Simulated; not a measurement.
Ionisation ladder of astatine, from At LXVII to At LXXXV. Each ion is in the ground configuration listed by NIST, and IE = E(next ion) - E(this ion), with E = 0 for the bare nucleus. All-electron calculation, scalar-relativistic Kohn-Sham, PBEsol, spin-polarised, spherical densities, finite nucleus; open shells are filled with parallel spins first (spin-orbit coupling, left out, can overturn this in heavy ions); Fermi nuclear charge, rms radius 5.5391 fm. Program: a radial shooting solver on a logarithmic mesh with Libxc functionals.

| species | configuration | E (hartree) | IE, Delta-SCF (eV) | -e(HOMO) (eV) | HOMO | <r> HOMO (bohr) | IE, NIST (eV) | kind | error (eV) |
|---|---|---|---|---|---|---|---|---|---|
| At LXVII | [Ar] 3d1 | -17983.4877 | 7491.5 | 7413.8 | 3d up | 0.139 | 7570 | theory | -78.5 |
| At LXVIII | [Ar] | -17708.1803 | 8228.1 | 8161.5 | 3p | 0.156 | 8030 | theory | +198.1 |
| At LXIX | [Ne] 3s2 3p5 | -17405.8042 | 8371.3 | 8305.2 | 3p down | 0.155 | 8180 | theory | +191.3 |
| At LXX | [Ne] 3s2 3p4 | -17098.1632 | 8512.0 | 8447.3 | 3p down | 0.155 | 8330 | theory | +182.0 |
| At LXXI | [Ne] 3s2 3p3 | -16785.3512 | 8697.7 | 8628.9 | 3p up | 0.154 | 8480 | theory | +217.7 |
| At LXXII | [Ne] 3s2 3p2 | -16465.7176 | 8843.8 | 8775.4 | 3p up | 0.153 | 9330 | theory | -486.2 |
| At LXXIII | [Ne] 3s2 3p1 | -16140.7130 | 8987.3 | 8920.3 | 3p up | 0.153 | 9500 | theory | -512.7 |
| At LXXIV | [Ne] 3s2 | -15810.4347 | 9864.2 | 9802.1 | 3s | 0.153 | 9830 | theory | +34.2 |
| At LXXV | [Ne] 3s1 | -15447.9320 | 10023.9 | 9961.1 | 3s up | 0.153 | 9990 | theory | +33.9 |
| At LXXVI | [Ne] | -15079.5601 | 21957 | 21772 | 2p | 0.0577 | 21210 | theory | +746.6 |
| At LXXVII | [He] 2s2 2p5 | -14272.6716 | 22346 | 22163 | 2p down | 0.0574 | 21600 | theory | +745.9 |
| At LXXVIII | [He] 2s2 2p4 | -13451.4731 | 22728 | 22549 | 2p down | 0.0572 | 22030 | theory | +697.6 |
| At LXXIX | [He] 2s2 2p3 | -12616.2489 | 23245 | 23053 | 2p up | 0.0568 | 22420 | theory | +824.9 |
| At LXXX | [He] 2s2 2p2 | -11762.0155 | 23644 | 23454 | 2p up | 0.0565 | 25580 | theory | -1935.5 |
| At LXXXI | [He] 2s2 2p1 | -10893.0966 | 24036 | 23850 | 2p up | 0.0562 | 26090 | theory | -2053.9 |
| At LXXXII | [He] 2s2 | -10009.7876 | 26798 | 26648 | 2s | 0.0620 | 26730 | theory | +67.7 |
| At LXXXIII | [He] 2s1 | -9024.9904 | 27201 | 27048 | 2s up | 0.0617 | 27139.0 | theory | +61.9 |
| At LXXXIV | [He] | -8025.3772 | 108335 | 107715 | 1s | 0.0152 | 107930.0 | theory | +404.6 |
| At LXXXV | 1s1 | -4044.1543 | 110047 | 109422 | 1s up | 0.0151 | 109887 | theory | +159.8 |

Reference values: NIST Atomic Spectra Database (exp. = measured, semi-emp. = semi-empirical, theory = theoretical value adopted there). Errors are taken from the NIST values before rounding. The ionisation energy per charge of the ion left behind rises most, in proportion, at At LXXXIV ([He]), from 327.72 to 1289.7 eV. Open shells are spherical and high-spin; term and fine-structure splittings are not resolved. Spin-orbit splitting is averaged out at the scalar-relativistic level.

Cost: 19 timed runs behind this took 0.04 to 0.19 s of wall time each (median 0.11 s), on one thread (processor not recorded).
